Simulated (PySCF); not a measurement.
**SMILES [H][In]([H])([H])<-[C-]#[N+]C, C$_{2}$H$_{6}$InN: shieldings with and without spin–orbit coupling**

Geometry (Å), atoms numbered from 1 in this order:
```xyz
10

In    0.013   -0.003   -2.643
C     0.029   -0.009   -0.228
N     0.019   -0.011    0.934
C     0.009   -0.011    2.342
H    -1.027   -0.042    2.706
H     0.497    0.900    2.716
H     0.550   -0.892    2.716
H     1.741    0.002   -2.861
H    -0.858    1.492   -2.836
H    -0.848   -1.503   -2.840
```

Calculated values (PySCF integrals, density fitting): GIAO shieldings, PBE0/pcSseg-1 (x2c-TZVPall-2c with s functions decontracted on In), isolated molecule, Gaussian nuclear model, PBE0-D3(BJ)/def2-SVP geometry.

Equivalent atoms are averaged.

Isotropic shieldings, scalar-relativistic X2C:
```tsv
atoms	σ (ppm)
In1	3101
N3	80.1
C2	21.8
C4	157.9
H5/H6/H7	27.95
H8/H9/H10	26.77
```

Q: What does spin–orbit coupling add to each value?

A: 
| atoms | place against the nearest atom past Zn | spin change | σ, full (ppm) |
| --- | --- | --- | --- |
| In1 | itself | +787 | 3888 |
| N3 | 2 bonds away | +1.0 | 81.1 |
| C2 | bonded | +5.9 | 27.7 |
| C4 | 3 bonds away | +0.6 | 158.5 |
| H5/H6/H7 | 4 bonds away | -0.01 | 27.94 |
| H8/H9/H10 | bonded | -1.36 | 25.41 |

Spin change: spin–orbit X2C less spin-free X2C; at a heavy nucleus it also holds the spin-dependent field terms, which shield all compounds of the element alike (a few ppm at F already). Among H and C the largest spin change is at C2 (bonded): shielded by 5.9 ppm, so its chemical shift falls against a spin-free estimate.

Q: How much does spin–orbit coupling lower the total energy, and what happens to the HOMO–LUMO gap?

A: With screened-nuclear spin–orbit coupling the energy falls by 19.7 eV, nearly all of it in the cores of the heavy atoms; the gap goes from 6.50 to 6.44 eV.

Cost: of two timed runs behind this (inputs of 10 atoms), the shorter needed 24 s of wall time and the longer 66 s, on one thread of Intel Xeon Platinum 8488C. The hosts were shared with other jobs, which can slow a run.
